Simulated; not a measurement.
Reactions of C$_{2}$H$_{8}$OSSi (`CSC[SiH2]O`).

Calculated with an electronic-structure code (gas phase, PBE0-D4/def2-TZVP geometries, no zero-point term in ΔE). CCSD(T)/CBS adds triple-zeta CCSD(T) − MP2 to the extrapolated MP2 energy (def2 sets, frozen cores). This one scheme is used for every species, atoms too. Open shells (•) are unrestricted, without spin–orbit coupling. Spin–orbit coupling would lower the free atoms: a little for C, O, S, Si. def2 core potentials past Kr. For Br, Te outer-core shells are correlated without core-valence functions, so the limit isn't a true one: a few kJ/mol of doubt a bond, and 10 to 20 or more in all where bonds break to atoms. Scalar relativity is left out up to krypton. One conformer a species, not always the lowest.

```
                                                         reaction  CCSD/CBS(def2) (eV)  MP2/CBS(def2) (eV)  CCSD(T)/CBS(def2) (eV)
              `CSC[SiH2]O` + `NB(F)Br` → `O[SiH2]B(F)Br` + `CSCN`                 2.23                2.32                    2.21
`CSC[SiH2]O` + `[CH3][Zn][NH2]` → `C[CH2][Zn][NH2]` + `O[SiH2]CS`                 0.14                0.19                    0.16
                           `CSC[SiH2]O` → `[CH2]SC`• + `O[SiH2]`•                 3.70                3.96                    3.78
                       `CSC[SiH2]O` → 2 C• + 8 H• + O• + S• + Si•                47.91               49.12                   48.57
                    `CSC[SiH2]O` + H₂Te → `O[SiH2]C[TeH]` + CH₃SH                -0.22               -0.26                   -0.22
                        `CSC[SiH2]O` + `OF` → `O[SiH2]O` + `CSCF`                -4.78               -4.88                   -4.68
                                      `CSC[SiH2]O` → `OCC[SiH2]S`                 0.64                0.72                    0.65
                   `CSC[SiH2]O` → `[CH2]` (triplet) + `O[SiH2]CS`                 4.34                4.62                    4.47
                                      `CSC[SiH2]O` → `CO[SiH2]CS`                 0.53                0.64                    0.56
                                      `CSC[SiH2]O` → `COCS[SiH3]`                 1.59                1.68                    1.58
```

Largest T1 diagnostic: 0.018, for `[CH2]SC`•.

Wall-clock times of runs on species here (3 to 13 atoms): PBE0-D4/def2-TZVP relaxation (19 runs), 1.4 to 77 s each; PBE0-D4/def2-TZVP vibrational analysis (16 runs), 1.5 s to 3.5 min each. They ran on 2 to 4 threads of various AMD EPYC, Arm Neoverse and Intel Xeon processors (where recorded). Some hosts were shared, so the times are rough. The program was a development build.
